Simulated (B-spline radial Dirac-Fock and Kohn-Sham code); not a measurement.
Fr 4f7/2: cross section and angular parameters

System: neutral francium, [Rn] 7s1; threshold 268.0 eV (tabulated edge). Level of theory: Dirac-Hartree-Slater photoionisation with a Latter tail; cross sections with all multipoles, angular parameters from the dipole term and its interference with E2; a radial B-spline solver.

```
hν (eV)  σ (kb)      β       γ       δ
    303     216  1.920   0.090  -0.001
    326     562  1.581   0.043   0.002
    600    2120  0.460  -0.027   0.014
    735    1520  0.618  -0.027   0.023
    800    1280  0.680  -0.023   0.028
    846    1140  0.719  -0.019   0.030
   1740     167  1.029   0.179   0.079
   1820     146  1.037   0.203   0.082
   1930     122  1.045   0.235   0.088
   2360    64.1  1.059   0.361   0.107
 2984.4    29.2  1.049   0.536   0.133
   3080    26.2  1.046   0.561   0.137
   3150    24.3  1.044   0.580   0.140
   4000    10.4  1.006   0.785   0.175
   4920       ?      ?       ?       ?
   6000    2.29  0.908   1.150   0.257
   6730    1.46  0.875   1.253   0.286
```

Problem. Give the values at 4920 eV.

Solution. σ = 4.86 kb, β = 0.960, γ = 0.971, δ = 0.213.

Values without a named source are computed, but for edge energies of neutral atoms, which are taken from tables.
